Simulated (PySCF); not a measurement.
NMR parameters of ZnMeEt

ZnMeEt, C3H8Zn, point group C1.

Cartesian coordinates in Å; atom numbers follow the order of the lines, from 1:
```xyz
12

Zn   -0.2624   -0.3900    0.7094
C    -0.2691   -0.4195    2.6581
H    -0.7413    0.4865    3.0729
H     0.7548   -0.4710    3.0638
H    -0.8239   -1.2878    3.0499
C    -0.2495   -0.3622   -1.2495
C     0.5555    0.7719   -1.8839
H    -1.2987   -0.3158   -1.5940
H     0.1257   -1.3384   -1.6063
H     0.5248    0.7412   -2.9871
H     0.1801    1.7646   -1.5854
H     1.6194    0.7377   -1.5970
```

GIAO calculations in PySCF 2.14.0 with density-fitted response routines on the PBE0-D3(BJ)/def2-SVP structure: isolated species, non-relativistic, equivalent atoms averaged; basis pcSseg-1 (pcSseg-2 on Zn).

Task: Give the isotropic shieldings (ppm) with B3LYP, PBE, PBE0.

Result: 
```csv
atoms,environment,B3LYP,PBE,PBE0
Zn1,Zn bonded to 2 C,1449,1404,1481
C7,"carbon bonded to C, 3 H",166.5,167.7,172.6
C6,"carbon bonded to C, Zn, 2 H",171.9,170.8,179.7
C2,"carbon bonded to Zn, 3 H",191.4,191.0,197.3
H10/H11/H12,hydrogen on a carbon bonded to C,30.14,29.96,30.07
H8/H9,"hydrogen on a carbon bonded to C, Zn",30.99,30.66,30.95
H3/H4/H5,hydrogen on a carbon bonded to Zn,31.80,31.56,31.72
HOMO–LUMO gap (eV),–,6.89,5.50,7.42
```

Task: And the chemical shifts, against references computed in the same way?

Result: 
```csv
atoms,"nucleus, reference",B3LYP,PBE,PBE0
C7,"¹³C, TMS",12.7,12.3,11.8
C6,"¹³C, TMS",7.3,9.2,4.7
C2,"¹³C, TMS",-12.2,-10.9,-12.9
H10/H11/H12,"¹H, TMS",1.24,1.24,1.20
H8/H9,"¹H, TMS",0.39,0.54,0.31
H3/H4/H5,"¹H, TMS",-0.42,-0.36,-0.45
```

Task: Which part of the shielding of Zn1 depends on the functional?

Result: Diamagnetic: B3LYP 2524, PBE 2524, PBE0 2525 ppm; paramagnetic: B3LYP -1076, PBE -1120, PBE0 -1044 ppm. The diamagnetic part, set mainly by inner electrons, hardly moves; the paramagnetic part goes with low-lying magnetically allowed excitations and carries the spread.

Task: What couplings does PBE/pcJ-1 (pcSseg-1 on Zn) (without the spin–dipole term) give?

Result: ¹J(C7,H10) = 119.7, ¹J(C2,H3) = 119.5, ¹J(C6,H8) = 117.4, ¹J(C6,C7) = 28.7, ²J(C2,C6) = 17.9, ²J(H8,H9) = -13.3, ²J(H10,H11) = -12.5, ²J(H3,H4) = -12.4, ²J(C7,H8) = -3.7, ²J(C6,H10) = -2.4, ³J(H8,H10) = 8.8 Hz (averaged over equivalent pairs; isotopes ¹³C, ¹H).

Wall time of the runs with 12 atoms in the input: B3LYP/pcSseg-1 Zn:pcSseg-2 NMR shielding, 18 s; PBE/pcSseg-1 Zn:pcSseg-2 NMR shielding, 29 s; PBE/pcJ-1 Zn:pcSseg-1 indirect spin-spin coupling, 29 s; PBE0/pcSseg-1 Zn:pcSseg-2 NMR shielding, 35 s. They ran on one thread of Intel Xeon Platinum 8259CL. The times give a sense of scale, and aren't a controlled comparison. The hosts were shared, so the times are rough.
